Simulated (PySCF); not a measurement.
acetone (C3H6O), singlet, geometry from GFN2-xTB. Base run: PySCF with PBE0/6-31G**.

Input for PySCF:
```python
from pyscf import gto, scf, dft

mol = gto.Mole()
mol.atom = '''
    O    -0.002024    0.005028    1.401633
    C    -0.000286    0.000711    0.198193
    C    -0.005986    1.265969   -0.624218
    C     0.007775   -1.270415   -0.615100
    H     0.000188    2.136724    0.025693
    H    -0.000284   -2.136485    0.041021
    H    -0.892406    1.290813   -1.254203
    H     0.867702    1.289622   -1.271639
    H     0.896010   -1.299769   -1.242328
    H    -0.864040   -1.298721   -1.264854
'''
mol.basis = '6-31g**'
mol.charge = 0
mol.spin = 0
mol.verbose = 4
mol.symmetry = True
mol.build()

mf = dft.RKS(mol)
mf.xc = 'pbe0'
mf.kernel()
mf.analyze()
```

Variants of this job, named by their change:

```tsv
change	ΔE vs base (eV)	point group used	SCF cycles
base	0.00	C2	9
irrep_nelec = A:16 B:16	19.23	C2	13
symmetry = off	0.00	C1	9
irrep_nelec = A:20 B:12	20.61	C2	14
```
